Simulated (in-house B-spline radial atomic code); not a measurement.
# Rn⁸⁺: [Xe] 4f14 5d10

Computed with an all-electron radial atomic-structure program (B-spline basis): Dirac-Kohn-Sham BHandHLYP, spherical fractional occupations, exact exchange averaged over the configuration, Fermi nucleus of rms radius 5.6915 fm.

Effective charges: Z_r = [3n² - l(l+1)]/(2<r>) from the radius, Z_e = n√(-2ε) from the energy, and Slater's rules. Values are occupation-weighted means over j. An effective charge above Z reflects the relativistic contraction of the inner shells.

```
shell  electrons   ε (eV)  <r> (bohr)    Z_r    Z_e  Slater
   1s          2   -98828     0.01504  99.70  85.23   85.70
   2s          2   -18153     0.06251  95.98  73.05   81.85
   2p          6   -15624     0.05733  87.22  67.77   81.85
   3s          2  -4568.8      0.1624  83.11  54.97   74.75
   3p          6  -3836.5      0.1646  75.95  50.38   74.75
   3d         10  -3039.2      0.1506  69.71  44.84   64.85
   4s          2  -1189.3      0.3564  67.35  37.40   58.25
   4p          6  -944.22      0.3792  60.65  33.32   58.25
   4d         10  -647.38      0.3981  52.75  27.59   46.85
   4f         14  -335.29      0.4065  44.28  19.86   35.45
   5s          2  -317.44      0.7712  48.62  24.15   28.35
   5p          6   -243.3      0.8623  42.33  21.14   28.35
   5d         10  -152.23       1.038  33.24  16.72   14.85
```

The least bound orbital is 5d5/2 at -150.3 eV, and it is also the most diffuse (<r> = 1.049 bohr).

Spin-orbit splittings of the orbital energies (j = l + 1/2 above j = l - 1/2 when positive): 2p 2753 eV, 3p 626.3 eV, 3d 130.6 eV, 4p 158.6 eV, 4d 29.69 eV, 4f 7.149 eV, 5p 33.61 eV, 5d 4.797 eV.

For the 1s electron the small component carries 10.9 % of the norm, the zero-frequency Breit interaction raises the level by 404.2 eV, self-energy by 267.9 eV, and vacuum polarisation lowers it by 60.76 eV.

The run behind this took 1.6 s (wall time) on one thread (processor not recorded).
